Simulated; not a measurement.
Results of a calculation; reference values are marked as such.
Species: Md-. Configuration: [Rn] 5f14 7s2.

Level of theory: scalar-relativistic Kohn-Sham, PBE, spin-polarised, spherical densities, finite nucleus; Fermi nuclear charge, rms radius 5.89 fm (estimated from 0.836 A^(1/3) + 0.57 fm); hard spherical wall at 7 bohr (a radial shooting solver on a logarithmic mesh with Libxc functionals).

Energy parts (Ry):
| part | energy |
|---|---|
| total | -71216.6580 |
| kinetic | 87500.0870 |
| electron-nucleus | -183858.7575 |
| Hartree | 26264.8218 |
| exchange-correlation | -1122.8093 |

Orbitals (lengths in bohr, moments of r in powers of bohr; r(max) is where P^2 peaks):
| orbital | occ. | eigenvalue (Ry) | <r> | r(max) | <1/r> |
|---|---|---|---|---|---|
| 1s | 2 | -10745.27 | 0.01181 | 0.006776 | 146.7 |
| 2s | 2 | -2084.161 | 0.04950 | 0.04154 | 34.66 |
| 2p | 6 | -1667.246 | 0.04751 | 0.03660 | 27.27 |
| 3s | 2 | -540.5765 | 0.1281 | 0.1184 | 12.64 |
| 3p | 6 | -427.2415 | 0.1346 | 0.1237 | 10.60 |
| 3d | 10 | -342.7265 | 0.1231 | 0.1016 | 9.713 |
| 4s | 2 | -144.0401 | 0.2748 | 0.2626 | 5.542 |
| 4p | 6 | -107.1654 | 0.3003 | 0.2854 | 4.740 |
| 4d | 10 | -74.95555 | 0.3102 | 0.2879 | 4.273 |
| 4f | 14 | -42.59017 | 0.2995 | 0.2458 | 3.933 |
| 5s | 2 | -32.37284 | 0.5562 | 0.5332 | 2.571 |
| 5p | 6 | -20.51708 | 0.6322 | 0.5982 | 2.176 |
| 5d | 10 | -9.44854 | 0.7301 | 0.6661 | 1.827 |
| 5f | 14 | 0.50769 | 1.172 | 0.8071 | 1.201 |
| 6s | 2 | -3.63972 | 1.238 | 1.121 | 1.074 |
| 6p | 6 | -1.02440 | 1.630 | 1.386 | 0.7948 |
| 6d | 0 | 0.60096 | 3.597 | 3.665 | 0.3357 |
| 6f | 0 | 1.08896 | 4.590 | 4.849 | 0.2628 |
| 7s | 2 | 0.27441 | 3.720 | 3.499 | 0.3197 |
| 7p | 0 | 0.56574 | 4.279 | 4.389 | 0.2770 |

The highest occupied level is 5f at 6.908 eV. The density falls to 0.001 e/bohr^3 at r = 5.24 bohr. Summed over all electrons, <r^2> = 90.79 bohr^2, which gives a Langevin (diamagnetic) susceptibility term of -71.9 x 10^-6 cm^3/mol.

Timing: the calculation behind this took 0.52 s (wall time) on one thread (processor not recorded).
